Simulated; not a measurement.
U72+, 20 electrons, occupied as [Ar] 3d2.

All-electron calculation, scalar-relativistic Kohn-Sham, PBE, spin-unpolarised, spherical densities, point nucleus. Program: a radial shooting solver on a logarithmic mesh with Libxc functionals.

Energy parts (hartree):
| part | energy |
|---|---|
| total | -21957.0593 |
| kinetic | 26785.0455 |
| electron-nucleus | -50736.9429 |
| Hartree | 2246.2191 |
| exchange-correlation | -251.3809 |

Orbitals (lengths in bohr, moments of r in powers of bohr; <r^-3> diverges for s and p1/2):
[
 {"orbital": "1s", "occ.": "2", "eigenvalue (hartree)": "-4485.103", "<r^-3>": "-"},
 {"orbital": "2s", "occ.": "2", "eigenvalue (hartree)": "-1010.519", "<r^-3>": "-"},
 {"orbital": "2p", "occ.": "6", "eigenvalue (hartree)": "-875.6258", "<r^-3>": "48220"},
 {"orbital": "3s", "occ.": "2", "eigenvalue (hartree)": "-390.4708", "<r^-3>": "-"},
 {"orbital": "3p", "occ.": "6", "eigenvalue (hartree)": "-351.9281", "<r^-3>": "13340"},
 {"orbital": "3d", "occ.": "2", "eigenvalue (hartree)": "-323.9499", "<r^-3>": "1522"}
]

The highest occupied level is 3d at -8815.1 eV. Summed over all electrons, <r^2> = 0.2529 bohr^2, which gives a Langevin (diamagnetic) susceptibility term of -0.2 x 10^-6 cm^3/mol.

The calculation behind this took 0.08 s on one thread (processor not recorded).
